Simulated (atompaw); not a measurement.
**radium (Ra): PAW (atompaw) pseudisation with LDA (PW92), non-relativistic reference atom.**

atompaw 4.2.0.5 was run on this input:

```
Ra 88
LDA-PW loggrid 2001 logderivrange -2 5 176
7 7 6 4 0 0
7 0 1.75
7 1 0.25
6 2 0
0 0 0
c
c
c
c
c
c
v
c
c
c
c
c
v
c
c
c
v
c
2
3.00 2.45 2.35 1.80
y
0.15
n
y
0.45
n
y
3.2
n
bloechl sinc
bessel
PWSCFOUT
UPFDX 0.0125d0 UPFXMIN -7.d0 UPFZMESH 88.d0
END
```

Command:

```bash
atompaw < Ra.input > Ra.log
```

The program printed (summary file):

```
[... start of the log left out ...]

 Exchange-correlation type: LDA, Perdew-Wang correlation

 Radial integration grid is logarithmic
 r0 =   7.8597703E-05 h =   6.9165979E-03   n =      2001 rmax =   8.0000000E+01

 Non-relativistic calculation

 SCatom converged in   1 iterations
   nz     =  88.00
   delta  =       1.072184043041E-17

 Valence Electron Orbital energies:
  n  l      occupancy      energy
   7  0      1.7500000E+00 -2.3688974E-01
   7  1      2.5000000E-01 -1.0849844E-01
   6  2      0.0000000E+00 -2.1377779E-01

 Total energy
   Total                    :   -46177.27222265044111
   Valence                  :     -791.60930346071007

 PAW parameters:
       lmax =            2
         rc =    3.0148020275862750
        irc =         1527
   rc_shape =    2.4668623444257300
    rc_vloc =    2.3502677825783804
    rc_core =    1.8070370236608611

iter nodes cp cpmin cpmax 999 0 -9.9609328E+01 -1.0000000E+02 -3.1963613E+00
iter nodes del 999 0 -303.42193158558973
bsolv iter cp 1000 -99.165965060476651
iter nodes cp cpmin cpmax 1000 0 -9.9165965E+01 -1.0000000E+02 -3.1963613E+00
iter nodes del 1000 0 -302.58612135667926
terminating projector 1000
```

The run stopped because the iteration for the Blöchl projector did not settle.

The run took about 2.7 s on one core of a shared server CPU.
